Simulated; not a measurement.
C₂₄H₈CrN₁₆⁺, that is Cr tetrapyrazinoporphyrazine with one electron fewer. The state is a sextet with charge 1. Geometry r2SCAN-D4/def2-SVP, that of the neutral quintet; atoms count from 1.

| atom | x (Å) | y (Å) | z (Å) |
| --- | --- | --- | --- |
| C1 | -2.1316 | 3.1606 | 5.1967 |
| C2 | -0.7962 | 3.0115 | 5.6423 |
| N3 | 0.1483 | 2.3971 | 4.9289 |
| C4 | -0.2887 | 1.9393 | 3.7555 |
| C5 | -1.6194 | 2.0898 | 3.3104 |
| N6 | -2.5659 | 2.7020 | 4.0222 |
| C7 | -1.7004 | 1.4607 | 1.9941 |
| N8 | -2.8012 | 1.4061 | 1.2689 |
| C9 | -2.8793 | 0.8392 | 0.0801 |
| N10 | -1.8713 | 0.2148 | -0.6278 |
| C11 | -2.3616 | -0.2456 | -1.8337 |
| N12 | -1.7061 | -0.8899 | -2.7803 |
| C13 | -0.4276 | -1.2081 | -2.7125 |
| N14 | 0.4557 | -0.9503 | -1.6827 |
| C15 | 1.7032 | -1.4512 | -1.9987 |
| N16 | 2.8019 | -1.4037 | -1.2700 |
| C17 | 2.8783 | -0.8427 | -0.0783 |
| N18 | 1.8721 | -0.2123 | 0.6266 |
| C19 | 2.3608 | 0.2429 | 1.8352 |
| N20 | 1.7072 | 0.8939 | 2.7784 |
| C21 | 0.4306 | 1.2190 | 2.7073 |
| N22 | -0.4535 | 0.9578 | 1.6792 |
| C23 | 3.7744 | -0.1171 | 1.9204 |
| N24 | 4.6541 | 0.1089 | 2.8963 |
| C25 | 5.8716 | -0.3666 | 2.6319 |
| C26 | 6.1964 | -1.0445 | 1.4323 |
| N27 | 5.3139 | -1.2709 | 0.4585 |
| C28 | 4.0976 | -0.7947 | 0.7254 |
| C29 | 1.6246 | -2.0715 | -3.3194 |
| N30 | 2.5721 | -2.6790 | -4.0337 |
| C31 | 2.1398 | -3.1295 | -5.2122 |
| C32 | 0.8054 | -2.9769 | -5.6592 |
| N33 | -0.1407 | -2.3688 | -4.9424 |
| C34 | 0.2942 | -1.9194 | -3.7651 |
| C35 | -3.7788 | 0.1009 | -1.9123 |
| N36 | -4.6612 | -0.1356 | -2.8833 |
| C37 | -5.8819 | 0.3283 | -2.6132 |
| C38 | -6.2073 | 1.0041 | -1.4126 |
| N39 | -5.3221 | 1.2417 | -0.4440 |
| C40 | -4.1022 | 0.7780 | -0.7171 |
| H41 | -2.8615 | 3.6755 | 5.8333 |
| H42 | -0.5025 | 3.4128 | 6.6200 |
| H43 | 6.6445 | -0.2147 | 3.3952 |
| H44 | 7.2185 | -1.4107 | 1.2761 |
| H45 | 2.8709 | -3.6399 | -5.8509 |
| H46 | 0.5140 | -3.3703 | -6.6407 |
| H47 | -6.6576 | 0.1675 | -3.3719 |
| H48 | -7.2327 | 1.3586 | -1.2514 |
| Cr49 | 0.0010 | 0.0033 | -0.0016 |

Single mean-field runs in def2-SVP are fitted with def2-universal-jkfit.

Problem. Estimate the Mulliken populations of the heavy atoms from the PBE0/def2-SVP orbitals of the program.

Solution. 
```tsv
atom	charge (e)	spin (α − β)	d electrons
C1	0.06	0.02	–
C2	0.06	0.02	–
N3	-0.07	0.02	–
C4	-0.02	-0.01	–
C5	-0.02	-0.01	–
N6	-0.07	0.02	–
C7	0.23	0.23	–
N8	-0.06	-0.11	–
C9	0.23	0.23	–
N10	-0.49	-0.16	–
C11	0.23	0.23	–
N12	-0.06	-0.11	–
C13	0.23	0.23	–
N14	-0.49	-0.16	–
C15	0.23	0.23	–
N16	-0.06	-0.11	–
C17	0.23	0.23	–
N18	-0.49	-0.16	–
C19	0.23	0.23	–
N20	-0.06	-0.11	–
C21	0.23	0.23	–
N22	-0.49	-0.16	–
C23	-0.02	-0.01	–
N24	-0.07	0.02	–
C25	0.06	0.02	–
C26	0.06	0.02	–
N27	-0.07	0.02	–
C28	-0.02	-0.01	–
C29	-0.02	-0.01	–
N30	-0.07	0.02	–
C31	0.06	0.02	–
C32	0.06	0.02	–
N33	-0.07	0.02	–
C34	-0.02	-0.01	–
C35	-0.02	-0.01	–
N36	-0.07	0.02	–
C37	0.06	0.02	–
C38	0.06	0.02	–
N39	-0.07	0.02	–
C40	-0.02	-0.01	–
Cr49	0.89	4.02	4.47
```
Mulliken values depend strongly on the basis.

Problem. Where does the spin sit?

Solution. Summed by element: C 1.90, N -0.91, H -0.01, Cr 4.02, of 5 unpaired in all. Largest on single atoms: Cr49 4.02, C7 0.23, C21 0.23.

Problem. And the Mayer bond orders between heavy atoms (over 0.3, the first 40 of 52)?

Solution. N10–Cr49 0.50 (1.99 Å); N14–Cr49 0.50 (1.99 Å); N18–Cr49 0.50 (1.99 Å); N22–Cr49 0.50 (1.99 Å); C1–C2 1.31 (1.42 Å); C1–N6 1.51 (1.33 Å); C2–N3 1.51 (1.33 Å); N3–C4 1.55 (1.33 Å); C4–C5 1.31 (1.41 Å); C4–C21 1.01 (1.46 Å); C5–N6 1.55 (1.33 Å); C5–C7 1.01 (1.46 Å); C7–N8 1.56 (1.32 Å); C7–N22 1.20 (1.38 Å); N8–C9 1.56 (1.32 Å); C9–N10 1.20 (1.38 Å); C9–C40 1.01 (1.46 Å); N10–C11 1.20 (1.38 Å); C11–N12 1.56 (1.32 Å); C11–C35 1.01 (1.46 Å); N12–C13 1.56 (1.32 Å); C13–N14 1.20 (1.38 Å); C13–C34 1.01 (1.46 Å); N14–C15 1.20 (1.38 Å); C15–N16 1.56 (1.32 Å); C15–C29 1.01 (1.46 Å); N16–C17 1.56 (1.32 Å); C17–N18 1.20 (1.38 Å); C17–C28 1.01 (1.46 Å); N18–C19 1.20 (1.38 Å); C19–N20 1.56 (1.32 Å); C19–C23 1.01 (1.46 Å); N20–C21 1.56 (1.32 Å); C21–N22 1.20 (1.38 Å); C23–N24 1.55 (1.33 Å); C23–C28 1.31 (1.41 Å); N24–C25 1.51 (1.33 Å); C25–C26 1.31 (1.42 Å); C26–N27 1.51 (1.33 Å); N27–C28 1.55 (1.33 Å).
